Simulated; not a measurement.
`C[Se][SiH2][Se]C`, relaxed with RKS PBE0-D4/def2-TZVP from a GFN2-xTB geometry. The force threshold is 0.005 eV/Å; the program also tests the step.

Charge 0, multiplicity 1.

Start:

```xyz
13

C     1.775    1.835    1.036
Se    0.666    0.910    2.363
Si   -0.485   -0.479    0.985
Se   -0.089    0.013   -1.206
C    -1.288   -1.346   -1.916
H     2.447    1.118    0.569
H     2.344    2.596    1.564
H     1.131    2.295    0.290
H    -0.083   -1.868    1.221
H    -1.915   -0.319    1.250
H    -0.946   -2.328   -1.603
H    -1.261   -1.269   -2.999
H    -2.296   -1.159   -1.555
```

**Question.** By how much does the energy fall, and how many steps does the optimiser take? (Estimate.)

**Answer.** The calculation gave: 3.38 kcal/mol, in 28 steps, 4 of them rejected.

**Question.** Which bonds change most? (Estimate.)

**Answer.** Computed: Si3–H9 from 1.465 to 1.490 Å; Si3–H10 from 1.463 to 1.485 Å; Se4–C5 from 1.946 to 1.959 Å; Se2–Si3 from 2.270 to 2.259 Å.

**Question.** Give the relaxed structure. (Estimate.)

**Answer.** The calculation gave: 
```xyz
13

C     1.872    1.561    1.018
Se    0.296    1.419    2.169
Si   -0.743   -0.233    1.031
Se   -1.219    0.479   -1.074
C    -1.211   -1.274   -1.948
H     2.504    0.684    1.140
H     2.409    2.452    1.339
H     1.560    1.670   -0.019
H     0.103   -1.451    0.884
H    -1.947   -0.564    1.835
H    -0.302   -1.815   -1.691
H    -1.231   -1.082   -3.020
H    -2.091   -1.846   -1.663
```

Wall-clock time of a run on this molecule (13 atoms): PBE0-D4/def2-TZVP relaxation, 78 s. It ran on one NVIDIA H100 GPU, with 2 threads of AMD EPYC 7R13. The host and GPU were shared, so the time is rough. The program was a development build.
